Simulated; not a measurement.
Geometry optimisation, RKS PBE0-D4/def2-SVP.

Input file:

```yaml
crystal:
  periodic: [false, false, false]
  atoms:
    - { symbol: C, position_ang: [-1.7006, 0.2888, 0.8628] }
    - { symbol: S, position_ang: [-0.6066, 1.7281, 1.0549] }
    - { symbol: C, position_ang: [0.4824, 1.1589, -0.2705] }
    - { symbol: Ga, position_ang: [1.3618, -1.0031, 0.4101] }
    - { symbol: Al, position_ang: [1.312, -1.845, -0.9588] }
    - { symbol: H, position_ang: [-2.5945, 0.4672, 1.5582] }
    - { symbol: H, position_ang: [-1.2, -0.6185, 1.0742] }
    - { symbol: H, position_ang: [-2.109, 0.3312, -0.1916] }
    - { symbol: H, position_ang: [1.31399, 0.53471, 0.22805] }
    - { symbol: H, position_ang: [-0.05021, 0.57813, -0.98246] }
    - { symbol: H, position_ang: [1.4995, -0.9075, 0.9132] }
    - { symbol: H, position_ang: [-0.2356, -1.7675, -1.2382] }
    - { symbol: H, position_ang: [2.2822, -0.9392, -1.8217] }
basis:
  gaussian: { orbitals: def2-SVP }
hamiltonian:
  xc: pbe0
  dispersion: d4
relax:
  f_tol: 0.015
  max_steps: 40
```

Run as:

```bash
$ dft run input.yaml --threads 2 --pin off --max-ram 3072MiB --backend cpu --events-out ev --progress --plain --runs-dir out
```

Q: Where does it end, and by what steps?

A: The run ended unconverged. After 39 steps the energy has fallen by 76.743 eV; H13 moved furthest, 2.20 Å. The start is strongly strained (largest force component 321 eV/Å), so its close contacts needn't be bonds. Parted: Ga4–H9. Joined: S2–Ga4.

```json
{"step": "0", "energy less start (eV)": "0.0000", "largest force component (eV/Å)": "321.465", "accepted": "yes"}
{"step": "2", "energy less start (eV)": "-61.0705", "largest force component (eV/Å)": "35.017", "accepted": "yes"}
{"step": "4", "energy less start (eV)": "-71.1226", "largest force component (eV/Å)": "7.181", "accepted": "yes"}
{"step": "6", "energy less start (eV)": "-73.8329", "largest force component (eV/Å)": "2.749", "accepted": "yes"}
{"step": "8", "energy less start (eV)": "-75.6045", "largest force component (eV/Å)": "2.125", "accepted": "yes"}
{"step": "10", "energy less start (eV)": "-76.1056", "largest force component (eV/Å)": "0.563", "accepted": "yes"}
{"step": "12", "energy less start (eV)": "-76.2593", "largest force component (eV/Å)": "0.296", "accepted": "yes"}
{"step": "14", "energy less start (eV)": "-76.3695", "largest force component (eV/Å)": "0.191", "accepted": "yes"}
{"step": "16", "energy less start (eV)": "-76.4247", "largest force component (eV/Å)": "0.205", "accepted": "yes"}
{"step": "18", "energy less start (eV)": "-76.4395", "largest force component (eV/Å)": "0.057", "accepted": "yes"}
{"step": "20", "energy less start (eV)": "-76.4422", "largest force component (eV/Å)": "0.052", "accepted": "yes"}
{"step": "22", "energy less start (eV)": "-76.4467", "largest force component (eV/Å)": "0.140", "accepted": "yes"}
{"step": "24", "energy less start (eV)": "-76.4588", "largest force component (eV/Å)": "0.375", "accepted": "yes"}
{"step": "26", "energy less start (eV)": "-76.5167", "largest force component (eV/Å)": "0.511", "accepted": "yes"}
{"step": "28", "energy less start (eV)": "-76.6251", "largest force component (eV/Å)": "0.817", "accepted": "yes"}
{"step": "30", "energy less start (eV)": "-76.7103", "largest force component (eV/Å)": "0.222", "accepted": "yes"}
{"step": "32", "energy less start (eV)": "-76.7248", "largest force component (eV/Å)": "0.219", "accepted": "yes"}
{"step": "34", "energy less start (eV)": "-76.7374", "largest force component (eV/Å)": "0.146", "accepted": "yes"}
{"step": "36", "energy less start (eV)": "-76.7422", "largest force component (eV/Å)": "0.032", "accepted": "yes"}
{"step": "38", "energy less start (eV)": "-76.7433", "largest force component (eV/Å)": "0.042", "accepted": "yes"}
{"step": "39", "energy less start (eV)": "-76.7435", "largest force component (eV/Å)": "0.024", "accepted": "yes"}
```

```xyz
13
Properties=species:S:1:pos:R:3
C -1.831 0.207 0.548
S -0.383 0.581 1.557
C 0.718 1.392 0.331
Ga 1.640 -0.384 0.294
Al 0.832 -2.161 -1.261
H -2.490 -0.434 1.150
H -1.557 -0.335 -0.369
H -2.360 1.138 0.296
H 1.231 2.229 0.821
H 0.130 1.747 -0.525
H 2.752 -0.484 1.406
H -0.737 -2.431 -1.459
H 1.812 -3.058 -2.154
```

Run time: 3 min on 2 threads of Arm Neoverse V2 (shared host), peak memory 0.39 GiB.
